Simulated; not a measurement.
Consider the formal exchange of groups at the Al–Si bond: `C[SiH2][Al]1[CH2][SiH2]1` + GeH₄ → `[GeH3][Al]1[CH2][SiH2]1` + `C[SiH3]`.

Calculated with an electronic-structure code (gas phase, PBE0-D4/def2-TZVP geometries, no zero-point term in ΔE). CBS: MP2 limit from def2 TZ/QZ plus the TZ coupled-cluster correction, frozen cores. This one scheme is used for every species. Functionals use def2-TZVPP. B3LYP here is the variant with VWN-RPA as its local correlation; programs differ in this. For Ge outer-core shells are correlated without core-valence functions, which leaves a few kJ/mol of doubt a bond. Scalar relativity is left out up to krypton. Each species was taken in one conformer, which may not be the lowest.

`C[SiH2][Al]1[CH2][SiH2]1`:

```xyz
14

C     1.447   -2.294    1.261
Si    0.978   -1.566   -0.406
Al   -0.304    0.514   -0.254
C    -1.299    1.809   -1.346
Si   -1.388    2.465    0.454
H     0.556   -2.538    1.843
H     2.032   -3.208    1.131
H     2.042   -1.585    1.840
H     0.192   -2.561   -1.194
H     2.210   -1.270   -1.196
H    -2.246    1.547   -1.821
H    -0.716    2.433   -2.029
H    -2.758    2.465    1.036
H    -0.746    3.790    0.680
```

GeH₄:

Cartesian coordinates in Å:
```
Ge 0.000 0.000 0.000
H -0.218 -0.960 -1.176
H -0.484 -0.662 1.296
H -0.791 1.292 -0.241
H 1.494 0.329 0.121
```

`[GeH3][Al]1[CH2][SiH2]1`:

```xyz
11

Ge    2.488   -0.357    0.823
Al    0.107   -0.110    0.214
C    -1.074    0.677   -1.136
Si   -2.222   -0.240    0.096
H     2.889   -1.844    0.783
H     3.429    0.410   -0.124
H     2.742    0.149    2.255
H    -1.127    1.765   -1.006
H    -1.129    0.443   -2.199
H    -3.265    0.570    0.783
H    -2.838   -1.462   -0.488
```

`C[SiH3]`:

Cartesian coordinates in Å:
```
C 0.471 0.740 0.454
Si -0.421 -0.662 -0.406
H 0.846 1.464 -0.272
H 1.320 0.364 1.029
H -0.200 1.262 1.140
H -1.576 -0.147 -1.191
H -0.934 -1.647 0.585
H 0.494 -1.374 -1.339
```

| level | ΔE (kJ/mol) |
| --- | --- |
| PBE-D4 | -20.9 |
| ωB97M-V | -28.1 |
| B3LYP | -28.0 |
| CCSD/def2-TZVPP | -27.0 |

(1) What does CCSD(T)/CBS give? (Estimate.)

Largest T1 diagnostic among the species: 0.013.

Results:

(1) The program gave: -27.9 kJ/mol. The listed levels differ from it by 7.0, -0.2, -0.1, 0.9 kJ/mol.

CCSD(T)/CBS has its own doubt, a few kJ/mol and more with outer-core shells, so smaller differences from it don't rank the levels.

Wall times of runs on species here (5 to 14 atoms): PBE-D4/def2-TZVPP single point (4 runs), 0.75 to 4.5 s each; B97M-V/def2-TZVPP single point (2 runs), 2.3 to 2.5 s each; PBE0-D4/def2-TZVPP single point (4 runs), 0.7 to 7 s each; PBE0-D4/def2-TZVP relaxation (4 runs), 2.5 to 66 s each; PBE0-D4/def2-TZVP vibrational analysis (2 runs), 17 to 18 s each; CCSD(T)/def2-TZVPP single point (4 runs), 2.8 s to 15 min each. They ran on 2 to 4 threads of Arm Neoverse V1 or Arm Neoverse V2 (where recorded). Some hosts were shared, so the times are rough. The program was a development build.
